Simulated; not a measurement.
Two isomers of C7H9N: A = `Cc1cccc(C)n1`, B = `N#CC1=CCCCC1`.

Computed with an electronic-structure code on PBE0-D4/def2-TZVP structures; ΔE is electronic, products minus reactants. CCSD(T)/CBS is the MP2 limit (def2-TZVPP, def2-QZVPP) plus CCSD(T) − MP2 in def2-TZVPP, frozen cores. Functionals use def2-TZVPP. B3LYP here is the variant with VWN-RPA as its local correlation; programs differ in this.

Problem. Which is lower in electronic energy at CCSD(T)/CBS, and by how much? (Best estimate.)

Solution. The calculation gave: A, by 13.4 kcal/mol.

Problem. Give E(B) − E(A) in kcal/mol with LDA (SPW92), CCSD(T)/def2-TZVPP, BLYP-D4, B3LYP-D4, MP2/def2-TZVPP, B3LYP, r2SCAN-D4. (Best estimate.)

Solution. The calculation gave: LDA (SPW92) 23.9, CCSD(T)/def2-TZVPP 11.8, BLYP-D4 19.6, B3LYP-D4 19.3, MP2/def2-TZVPP 14.7, B3LYP 19.0, r2SCAN-D4 20.2. None reverses the order clearly.

Largest T1 diagnostic: 0.012.

At CCSD(T), def2-SVP lies −2.7 kcal/mol from the extrapolated value and def2-TZVPP −1.6 kcal/mol. Leaving LDA and LC-ωPBE aside and taking each functional with its dispersion term where it has one, the values, not all of them listed here, spread over 5.4 kcal/mol, from ωB97X-V to r2SCAN-D4. LDA lies +4.0 kcal/mol from PBE without D4.

Wall-clock times of runs on species here (17 atoms): PBE0-D4/def2-TZVPP single point (2 runs), 1.8 to 6 s each; CCSD(T)/def2-TZVPP single point (2 runs), 22 to 23 s each. They ran on one NVIDIA H100 GPU, with 2 threads of AMD EPYC 7R13. The hosts and some GPUs were shared with other jobs. The program was a development build.
